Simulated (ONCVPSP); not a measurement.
## PBE ONCV dataset for curium, scalar-relativistic all-electron reference.

The input file (ONCVPSP 4.0.1):

```
# ATOM AND REFERENCE CONFIGURATION
# atsym  z   nc   nv     iexc    psfile
  Cm 96.00   13    6        4      upf
#
#   n    l    f
    1    0    2.00
    2    0    2.00
    2    1    6.00
    3    0    2.00
    3    1    6.00
    3    2   10.00
    4    0    2.00
    4    1    6.00
    4    2   10.00
    4    3   14.00
    5    0    2.00
    5    1    6.00
    5    2   10.00
    5    3    7.00
    6    0    2.00
    6    1    6.00
    6    2    1.00
    7    0    1.50
    7    1    0.50
#
# PSEUDOPOTENTIAL AND OPTIMIZATION
# lmax
    3
#
#   l,   rc,      ep,       ncon, nbas, qcut
    0    2.55    0.00    4    8    3.70
    1    2.40    0.00    4    9    5.10
    2    4.00    0.00    4    8    4.40
    3    1.10    0.00    4    9    9.00
#
# LOCAL POTENTIAL
# lloc, lpopt,  rc(5),   dvloc0
    4    4    1.05    3.00
#
# VANDERBILT-KLEINMAN-BYLANDER PROJECTORs
# l, nproj, debl
    0    3    0.80
    1    3    0.40
    2    2    2.20
    3    1    1.60
#
# MODEL CORE CHARGE
# icmod, fcfact, rcfact
    3    2.00    1.75
#
# LOG DERIVATIVE ANALYSIS
# epsh1, epsh2, depsh
   -4.00    5.00    0.02
#
# OUTPUT GRID
# rlmax, drl
    6.00    0.01
#
# TEST CONFIGURATIONS
# ncnf
    4
# nvcnf
#   n    l    f
    6
    5    3    7.00
    6    0    2.00
    6    1    6.00
    6    2    1.00
    7    0    2.00
    7    1    0.00
#
    6
    5    3    7.00
    6    0    2.00
    6    1    6.00
    6    2    1.00
    7    0    1.00
    7    1    0.00
#
    6
    5    3    7.00
    6    0    2.00
    6    1    6.00
    6    2    1.00
    7    0    0.00
    7    1    0.00
#
    6
    5    3    8.00
    6    0    2.00
    6    1    6.00
    6    2    1.00
    7    0    0.00
    7    1    0.00
#
```

Command:

```bash
oncvpsp.x < Cm.dat > Cm.out
```

Resulting log (shortened: citation, most of the input echo, consistency checks and plot data are left out):

```
ONCVPSP  (Optimized Norm-Conservinng Vanderbilt PSeudopotential)
scalar-relativistic version 4.0.1

#   n    l    f        energy (Ha)
    1    0    2.00    -4.7401744E+03
    2    0    2.00    -9.0112576E+02
    2    1    6.00    -7.3591624E+02
    3    0    2.00    -2.3074866E+02
    3    1    6.00    -1.8539694E+02
    3    2   10.00    -1.4886219E+02
    4    0    2.00    -6.0384658E+01
    4    1    6.00    -4.5611351E+01
    4    2   10.00    -3.1715986E+01
    4    3   14.00    -1.7313211E+01
    5    0    2.00    -1.3785721E+01
    5    1    6.00    -9.1247661E+00
    5    2   10.00    -4.4778670E+00
    5    3    7.00    -2.7947914E-01
    6    0    2.00    -2.0899101E+00
    6    1    6.00    -9.8342860E-01
    6    2    1.00    -9.6411020E-02
    7    0    1.50    -1.8496950E-01
    7    1    0.50    -5.4429777E-02

Reference configufation results
  iterations    32
  all-electron total energy (Ha)   -3.12255921D+04

Begin loop to  construct optimized pseudo wave functions
and semi-local pseudopoentials for all angular momenta

   Wellstate for l =  0  n =  8
     eigenvalue =   0.6150
     asymptotic potential =   1.1150
     half-point radius =  5.1217

Calculating optimized projector #   1

 for l=   0

    Fraction of norm inside rc  0.989437
    Optimizing pswf for qcut=   3.69 a_B^-1,  ecut=   6.82 Ha
    Residual kinetic energy error=  3.25D-05 Ha

    Energy error per electron        Cutoff
         Ha          eV             Ha
         0.01000     0.27211        2.99
         0.00100     0.02721        3.89
         0.00010     0.00272        5.16
         0.00001     0.00027       22.35

Calculating optimized projector #   2

 for l=   0

    Fraction of norm inside rc  0.155026
    Optimizing pswf for qcut=   3.69 a_B^-1,  ecut=   6.82 Ha
    Residual kinetic energy error=  2.77D-04 Ha

    Energy error per electron        Cutoff
         Ha          eV             Ha
         0.01000     0.27211        2.44
         0.00100     0.02721        4.07
         0.00010     0.00272       12.60
         0.00001     0.00027       33.86

Calculating optimized projector #   3

 for l=   0

    Fraction of norm inside rc  0.202307
    Optimizing pswf for qcut=   3.69 a_B^-1,  ecut=   6.82 Ha
    Residual kinetic energy error=  9.48D-04 Ha

    Energy error per electron        Cutoff
         Ha          eV             Ha
         0.01000     0.27211        2.93
         0.00100     0.02721        6.67
         0.00010     0.00272       14.07
         0.00001     0.00027       32.06

   Wellstate for l =  1  n =  8
     eigenvalue =   0.3456
     asymptotic potential =   0.8456
     half-point radius =  8.5637

Calculating optimized projector #   1

 for l=   1

    Fraction of norm inside rc  0.892983
    Optimizing pswf for qcut=   5.10 a_B^-1,  ecut=  12.98 Ha
    Residual kinetic energy error=  7.38D-06 Ha

    Energy error per electron        Cutoff
         Ha          eV             Ha
         0.01000     0.27211        4.19
         0.00100     0.02721        5.88
         0.00010     0.00272       10.45
         0.00001     0.00027       12.61

Calculating optimized projector #   2

 for l=   1

    Fraction of norm inside rc  0.027956
    Optimizing pswf for qcut=   5.10 a_B^-1,  ecut=  12.98 Ha
    Residual kinetic energy error=  2.54D-06 Ha

    Energy error per electron        Cutoff
         Ha          eV             Ha
         0.01000     0.27211        2.82
         0.00100     0.02721        4.33
         0.00010     0.00272        8.54
         0.00001     0.00027       11.55

Calculating optimized projector #   3

 for l=   1

    Fraction of norm inside rc  0.053301
    Optimizing pswf for qcut=   5.10 a_B^-1,  ecut=  12.98 Ha
    Residual kinetic energy error=  9.28D-06 Ha

    Energy error per electron        Cutoff
         Ha          eV             Ha
         0.01000     0.27211        3.51
         0.00100     0.02721        5.38
         0.00010     0.00272       10.49
         0.00001     0.00027       13.18

   Wellstate for l =  2  n = 10
     eigenvalue =   2.1036
     asymptotic potential =   2.6036
     half-point radius =  7.1702

Calculating optimized projector #   1

 for l=   2

    Fraction of norm inside rc  0.785047
    Optimizing pswf for qcut=   4.40 a_B^-1,  ecut=   9.69 Ha
    Residual kinetic energy error=  3.18D-09 Ha

    Energy error per electron        Cutoff
         Ha          eV             Ha
         0.01000     0.27211        3.77
         0.00100     0.02721        5.18
         0.00010     0.00272        6.35
         0.00001     0.00027        7.30

Calculating optimized projector #   2

 for l=   2

    Fraction of norm inside rc  0.195765
    Optimizing pswf for qcut=   4.40 a_B^-1,  ecut=   9.69 Ha
    Residual kinetic energy error=  4.54D-08 Ha

    Energy error per electron        Cutoff
         Ha          eV             Ha
         0.01000     0.27211        5.34
         0.00100     0.02721        6.66
         0.00010     0.00272        7.67
         0.00001     0.00027        8.45

Calculating optimized projector #   1

 for l=   3

    Fraction of norm inside rc  0.490558
    Optimizing pswf for qcut=   9.00 a_B^-1,  ecut=  40.51 Ha
    Residual kinetic energy error=  4.70D-02 Ha

    Energy error per electron        Cutoff
         Ha          eV             Ha
         0.01000     0.27211       82.15
         0.00100     0.02721      268.96
         0.00010     0.00272      306.06
         0.00001     0.00027      442.90

Construct Vanderbilt / Kleinmman-Bylander projectors

B matrix Hermiticity error, ll=   0
   1   2    2.1520E-04
   1   3   -3.5581E-04
   2   3    4.0352E-05

  Orthonormal projector coefficients  1.3374E+01  4.1345E+00  1.0519E+00

B matrix Hermiticity error, ll=   1
   1   2    5.1170E-05
   1   3   -1.0099E-04
   2   3    7.5713E-06

  Orthonormal projector coefficients  1.2586E+01  3.8337E+00  6.2470E-01

B matrix Hermiticity error, ll=   2
   1   2   -8.6161E-05

  Orthonormal projector coefficients  1.1809E+01  1.4187E+00

Model core correction analysis
  based on d2Exc/dn_idn_j

d2excae - all-electron derivatives

   -1.576311D-02   -1.538277D-02   -1.150401D-02   -4.094535D-03
   -2.053667D-03   -6.105139D-04
   -1.538260D-02   -2.234927D-02   -1.769460D-02   -4.626635D-03
   -1.426432D-03   -6.495390D-04
   -1.150381D-02   -1.769454D-02   -1.995250D-02   -9.584709D-03
   -3.399977D-03   -7.422236D-04
   -4.094363D-03   -4.626483D-03   -9.584521D-03   -1.695799D-02
   -1.735194D-02   -9.697577D-03
   -2.053334D-03   -1.426157D-03   -3.399078D-03   -1.735001D-02
   -2.406171D-02   -1.639322D-02
   -6.102332D-04   -6.495198D-04   -7.417879D-04   -9.691252D-03
   -1.638708D-02   -2.589402D-02

d2excps - pseudofunction derivatives with no core correction

   -2.938243D-02   -2.545169D-02   -1.666223D-02   -4.626730D-03
   -2.701680D-03   -8.985291D-04
   -2.545032D-02   -3.389119D-02   -1.766876D-02   -4.510407D-03
   -2.878481D-03   -7.022787D-04
   -1.666225D-02   -1.766881D-02   -2.023359D-02   -9.725106D-03
   -3.500634D-03   -7.751213D-04
   -4.626556D-03   -4.510245D-03   -9.724896D-03   -1.731875D-02
   -1.751888D-02   -9.713369D-03
   -2.701382D-03   -2.878427D-03   -3.499722D-03   -1.751696D-02
   -2.422667D-02   -1.639790D-02
   -8.982649D-04   -7.022683D-04   -7.746877D-04   -9.707050D-03
   -1.639174D-02   -2.589454D-02

rms 2nd derivative error    4.016766E-03

rmatch, rhocmatch    1.0514    9.9174

Teter function model core charge with specified parameters

d2excps - pseudofunction derivatives with core correction

   -2.050594D-02   -1.823180D-02   -1.255364D-02   -4.033693D-03
   -2.276279D-03   -6.955144D-04
   -1.823185D-02   -1.921588D-02   -1.317182D-02   -3.852376D-03
   -1.652251D-03   -4.919320D-04
   -1.255359D-02   -1.317174D-02   -1.622776D-02   -8.713031D-03
   -3.336294D-03   -6.379487D-04
   -4.033575D-03   -3.852242D-03   -8.712890D-03   -1.666558D-02
   -1.726000D-02   -9.675386D-03
   -2.275979D-03   -1.652015D-03   -3.335471D-03   -1.725795D-02
   -2.385899D-02   -1.636332D-02
   -6.952353D-04   -4.919013D-04   -6.375101D-04   -9.669055D-03
   -1.635715D-02   -2.588124D-02

rms 2nd derivative error    1.737686E-03

Pseudoatom total energy  -97.975190

Diagnostic tests using Vanderbilt-Kleinman-Bylander pseudopotentials
  1 or more projectors used as specified by nproj input data

   l    rcore       rmatch      e in        delta e   norm test  slope test

   0   2.5637432   2.6415840  -2.0899101   0.0000006   1.0001918   1.0001756
   0   2.5637432   2.6415840  -0.1849695   0.0000002   1.0000217   1.0000201
   0   2.5637432   2.6415840   0.6150305   0.0000083   1.0001199   1.0001199

   1   2.4004725   2.4733561  -0.9834286  -0.0000005   1.0001131   1.0001163
   1   2.4004725   2.4733561  -0.0544298   0.0000009   1.0000281   1.0000250
   1   2.4004725   2.4733561   0.3455702   0.0000075   1.0002249   1.0002249

   2   4.0153470   4.1372616  -0.0964110  -0.0000000   1.0000198   1.0000223
   2   4.0153470   4.1372616   2.1035890   0.0000176   1.0001076   1.0001076

   3   1.1029587   1.1364469  -0.2794791   0.0000908   1.0000269   0.9999642

 Testing for bound ghosts
   n   l    E NL Schr. Eq   E Basis Diag.   E Cutoff

   1   0       -2.089910       -2.089893     53.63
   2   0       -0.184969       -0.178317     53.63

   2   1       -0.983429       -0.983426     87.03
   3   1       -0.054429        0.002556     87.03

   3   2       -0.096411       -0.096273     21.39

   4   3       -0.279388       -0.263780    318.90

 Testing for highly-localized positive-energy ghosts
       l    <radius>/rc     E Basis Diag.   E Cutoff

       0        0.184872        0.365709     53.63  WARNING - GHOST(+)

       1        0.467136        4.716603     87.03  WARNING - GHOST(+)

Test configuration 0

   n   l     f        eae           eps        diff
   1   0  2.0000-4740.17442138
   2   0  2.0000 -901.12575604
   2   1  6.0000 -735.91623601
   3   0  2.0000 -230.74865854
   3   1  6.0000 -185.39693534
   3   2 10.0000 -148.86219141
   4   0  2.0000  -60.38465816
   4   1  6.0000  -45.61135088
   4   2 10.0000  -31.71598575
   4   3 14.0000  -17.31321146
   5   0  2.0000  -13.78572105
   5   1  6.0000   -9.12476610
   5   2 10.0000   -4.47786703
   5   3  7.0000   -0.27947914   -0.27938834    9.08D-05
   6   0  2.0000   -2.08991010   -2.08990952    5.84D-07
   6   1  6.0000   -0.98342860   -0.98342906   -4.62D-07
   6   2  1.0000   -0.09641102   -0.09641106   -4.43D-08
   7   0  1.5000   -0.18496950   -0.18496928    2.16D-07
   7   1  0.5000   -0.05442978   -0.05442891    8.64D-07

    Total energies and differences
      AE_ref= -3.12255921D+04  AE_tst= -3.12255921D+04  dif=  0.00D+00
      PS_ref= -9.79751902D+01  PS_tst= -9.79751902D+01  dif= -6.68D-13
      PSP excitation error=  6.68D-13

Test configuration 1

   n   l     f        eae           eps        diff
   1   0  2.0000-4740.14456048
   2   0  2.0000 -901.09617575
   2   1  6.0000 -735.88666350
   3   0  2.0000 -230.71916130
   3   1  6.0000 -185.36743884
   3   2 10.0000 -148.83270103
   4   0  2.0000  -60.35510509
   4   1  6.0000  -45.58179679
   4   2 10.0000  -31.68643659
   4   3 14.0000  -17.28367390
   5   0  2.0000  -13.75614870
   5   1  6.0000   -9.09517914
   5   2 10.0000   -4.44826456
   5   3  7.0000   -0.24988151   -0.24950408    3.77D-04
   6   0  2.0000   -2.05989006   -2.05959319    2.97D-04
   6   1  6.0000   -0.95364642   -0.95383816   -1.92D-04
   6   2  1.0000   -0.07374954   -0.07382282   -7.33D-05
   7   0  2.0000   -0.16635620   -0.16628011    7.61D-05

    Total energies and differences
      AE_ref= -3.12255921D+04  AE_tst= -3.12256561D+04  dif= -6.39D-02
      PS_ref= -9.79751902D+01  PS_tst= -9.80391310D+01  dif= -6.39D-02
      PSP excitation error=  1.23D-05

Test configuration 2

   n   l     f        eae           eps        diff
   1   0  2.0000-4740.38169311
   2   0  2.0000 -901.33230017
   2   1  6.0000 -736.12279464
   3   0  2.0000 -230.95495246
   3   1  6.0000 -185.60323064
   3   2 10.0000 -149.06846491
   4   0  2.0000  -60.59098764
   4   1  6.0000  -45.81767896
   4   2 10.0000  -31.92229946
   4   3 14.0000  -17.51950372
   5   0  2.0000  -13.99198447
   5   1  6.0000   -9.33104959
   5   2 10.0000   -4.68413929
   5   3  7.0000   -0.48560175   -0.48605934   -4.58D-04
   6   0  2.0000   -2.29636862   -2.29701372   -6.45D-04
   6   1  6.0000   -1.18986085   -1.18982054    4.03D-05
   6   2  1.0000   -0.28776700   -0.28770848    5.85D-05
   7   0  1.0000   -0.36333840   -0.36348844   -1.50D-04

    Total energies and differences
      AE_ref= -3.12255921D+04  AE_tst= -3.12253936D+04  dif=  1.99D-01
      PS_ref= -9.79751902D+01  PS_tst= -9.77765060D+01  dif=  1.99D-01
      PSP excitation error= -1.52D-04

Test configuration 3

   n   l     f        eae           eps        diff
   1   0  2.0000-4740.65808961
   2   0  2.0000 -901.60723908
   2   1  6.0000 -736.39774501
   3   0  2.0000 -231.22917734
   3   1  6.0000 -185.87745222
   3   2 10.0000 -149.34267322
   4   0  2.0000  -60.86531688
   4   1  6.0000  -46.09200579
   4   2 10.0000  -32.19659781
   4   3 14.0000  -17.79373307
   5   0  2.0000  -14.26617465
   5   1  6.0000   -9.60530148
   5   2 10.0000   -4.95844782
   5   3  7.0000   -0.75912381   -0.76110185   -1.98D-03
   6   0  2.0000   -2.57127841   -2.57350357   -2.23D-03
   6   1  6.0000   -1.46269050   -1.46268184    8.66D-06
   6   2  1.0000   -0.53375787   -0.53375861   -7.40D-07

    Total energies and differences
      AE_ref= -3.12255921D+04  AE_tst= -3.12249220D+04  dif=  6.70D-01
      PS_ref= -9.79751902D+01  PS_tst= -9.73041941D+01  dif=  6.71D-01
      PSP excitation error= -8.99D-04

Test configuration 4

   n   l     f        eae           eps        diff
   1   0  2.0000-4740.17529668
   2   0  2.0000 -901.11648828
   2   1  6.0000 -735.90746310
   3   0  2.0000 -230.72913018
   3   1  6.0000 -185.37740180
   3   2 10.0000 -148.84299710
   4   0  2.0000  -60.36653946
   4   1  6.0000  -45.59354303
   4   2 10.0000  -31.69812880
   4   3 14.0000  -17.29428202
   5   0  2.0000  -13.76956153
   5   1  6.0000   -9.11190793
   5   2 10.0000   -4.47197134
   5   3  8.0000   -0.31086363   -0.31166531   -8.02D-04
   6   0  2.0000   -2.13212108   -2.12129318    1.08D-02
   6   1  6.0000   -1.05707282   -1.05383885    3.23D-03
   6   2  1.0000   -0.22087657   -0.22165395   -7.77D-04

    Total energies and differences
      AE_ref= -3.12255921D+04  AE_tst= -3.12254509D+04  dif=  1.41D-01
      PS_ref= -9.79751902D+01  PS_tst= -9.78328368D+01  dif=  1.42D-01
      PSP excitation error= -1.11D-03
```

The run took about 9.7 s on one core of a shared server CPU.
